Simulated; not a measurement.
germanium monotelluride (GeTe), singlet, at a GFN2-xTB geometry (all electrons, no relativity); PBE/STO-3G.

This input is right and runs as meant.

Input for the program:
Input:
```yaml
crystal:
  periodic: [false, false, false]
  atoms:
    - {symbol: Ge, position_ang: [-0.00000000, -0.00000000, -1.45814979]}
    - {symbol: Te, position_ang: [0.00000000, 0.00000000, 0.89732295]}
basis:
  gaussian:
    orbitals: STO-3G
hamiltonian:
  xc: pbe
```

It converges to -8601.27829 Eh.

Edit:
```diff
   xc: pbe
+magnetization: {spin_polarized: true, initial_magnetization: 2}
```

**Question.** Predict the outcome of the edited job.

**Answer.** 2 unpaired electrons were typed, another state of the same parity. The run ends without an error, but with the wrong result: -8601.19749 Eh against -8601.27829 Eh for the correct input (50.70 kcal/mol). Signs: <S^2> 2.00 in place of 0.00.

Edit:
Input:
```diff
   atoms:
-    - {symbol: Ge, position_ang: [-0.00000000, -0.00000000, -1.45814979]}
-    - {symbol: Te, position_ang: [0.00000000, 0.00000000, 0.89732295]}
+    - {symbol: Ge, position_ang: [-0.00000000, -0.00000000, -2.75550375]}
+    - {symbol: Te, position_ang: [0.00000000, 0.00000000, 1.69569462]}
 basis:
```

**Question.** What does the program do after this edit?

**Answer.** Coordinates in bohr were typed under position_ang. The run ends without an error, but with the wrong result: -8600.99576 Eh against -8601.27829 Eh for the correct input (177.3 kcal/mol).

Edit:
```diff
 crystal:
-  periodic: [false, false, false]
+  periodic: [true, true, true]
   atoms:
```

**Question.** What does the program do after this edit?

**Answer.** periodic was left true beside a Gaussian basis. The program stops before any SCF cycle: `Error: YAML parse error: error: line 2 column 3: crystal: missing field 'lattice' (a structure is typed as 'lattice' and 'atoms', a molecule's as 'atoms' in Å alone, or read from a run's directory, 'checkpoint')`.

Edit:
Input:
```diff
 hamiltonian:
-  xc: pbe
+  xc: peb
```

**Question.** Predict the outcome of the edited job.

**Answer.** The functional is misspelt as peb. The program stops before any SCF cycle: `Error: YAML parse error: error: line 10 column 7: hamiltonian.xc: unknown variant 'peb', expected one of 'lda', 'lda-pw', 'pw92', 'pbe', 'pbesol', 'rpbe', 'revpbe', 'blyp', 'pbe0', 'revpbe0', 'b3lyp', 'b3lyp5', 'hse06', 'wpbeh', 'hiss', 'lc_wpbe', 'cam_b3lyp',`.
